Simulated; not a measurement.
Gas-phase electronic energies from the program, PBE0-D4/def2-TZVP geometries. CBS: MP2 limit from def2 TZ/QZ plus the TZ coupled-cluster correction, frozen cores. DFT in def2-TZVPP. For Ge outer-core shells are correlated without core-valence functions, which leaves a few kJ/mol of doubt a bond. Scalar relativity is left out up to krypton. Each species was taken in one conformer, which may not be the lowest.

`BN(CC)C(C)(C)C` + `[CH3][GeH]([NH2])[F]` → `[CH3][GeH]([F])[NH]C(C)(C)C` + `BNCC`  (substitution at a C–N bond)

| level | ΔE (kJ/mol) |
| --- | --- |
| ωB97X-V | -11.4 |
| HF/def2-QZVPP | -27.4 |

Task: What does CCSD(T)/CBS give? (An estimate is asked.)

Result: the program gave: -8.4 kJ/mol. The listed levels differ from it by -3.0, -19.0 kJ/mol.

Largest T1 diagnostic among the species: 0.012.

At CCSD(T), def2-SVP lies −9.2 kJ/mol from the extrapolated value and def2-TZVPP +0.4 kJ/mol. In def2-TZVPP, CCSD(T) changes the Hartree–Fock value by +19.9 kJ/mol (the triples alone add +3.0 kJ/mol) and MP2 changes it by +22.5 kJ/mol. The D4 term adds +6.4 kJ/mol with B3LYP and +3.8 kJ/mol with PBE0; it sums over pairs of atoms, weighted by their polarisabilities, and B3LYP, whose exchange is more repulsive, gets the larger term.

B3LYP here is the variant with VWN-RPA as its local correlation; programs differ in this.

CCSD(T)/CBS has its own doubt, a few kJ/mol and more with outer-core shells, so smaller differences from it don't rank the levels.

Wall times of runs on species here (10 to 24 atoms): PBE0-D4/def2-TZVPP single point (4 runs), 2.3 to 3.4 s each on 2 to 6 threads, plus one NVIDIA H100 GPU for 2 of the runs; PBE0-D4/def2-TZVP vibrational analysis (2 runs), 1.8 to 2.9 min each on 2 to 4 threads. They ran on AMD EPYC 7R13 or Arm Neoverse V1 (where recorded). Some hosts and some GPUs were shared with other jobs. The program was a development build.
